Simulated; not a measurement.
## Relaxing a trial structure of C2H5MgSi+

The starting geometry of this gas-phase singlet is a saddle point at PBE0-D3(BJ)/def2-SVP, pushed by 0.25 Å along its imaginary mode.

```yaml
atoms:
  - { symbol: C, position_ang: [-1.4534, 0.0274, 0.3802] }
  - { symbol: C, position_ang: [-0.7837, -0.6477, 1.3427] }
  - { symbol: Mg, position_ang: [-3.6570, 0.7232, 3.1139] }
  - { symbol: Si, position_ang: [-3.1239, 0.8201, 0.5299] }
  - { symbol: H, position_ang: [-0.9694, 0.1169, -0.6173] }
  - { symbol: H, position_ang: [0.2000, -1.0956, 1.1226] }
  - { symbol: H, position_ang: [-1.1685, -0.7961, 2.3727] }
  - { symbol: H, position_ang: [-4.2538, 0.0867, -0.1091] }
  - { symbol: H, position_ang: [-3.1584, 2.2669, 0.2079] }
```

Task: Predict what becomes of its bonds when it is optimised with PBE0-D3(BJ)/def2-SVP.

Result: It keeps its bonds.

The energy falls by 0.16 eV over 22 steps:

| step | E − E(last) (eV) |
| --- | --- |
| 1 | 0.159 |
| 3 | 0.141 |
| 6 | 0.141 |
| 8 | 0.140 |
| 10 | 0.134 |
| 13 | 0.121 |
| 15 | 0.036 |
| 17 | 0.010 |
| 20 | 0.000 |
| 22 | 0.000 |

Final geometry (Å):

```xyz
9

C    -1.3045    0.2952    0.7096
C    -0.8739   -0.9467    0.9877
Mg   -3.6260    2.0284    2.9138
Si   -3.0974    0.7213    0.6568
H    -0.5728    1.0771    0.4711
H     0.1920   -1.1978    0.9677
H    -1.5590   -1.7672    1.2291
H    -4.0171   -0.4451    0.7580
H    -3.5096    1.7366   -0.3501
```

Frequencies at the end are all real (lowest 80 cm⁻¹). Run with an electronic-structure code, 35 s on 2 threads of Arm Neoverse V2, on a shared host.
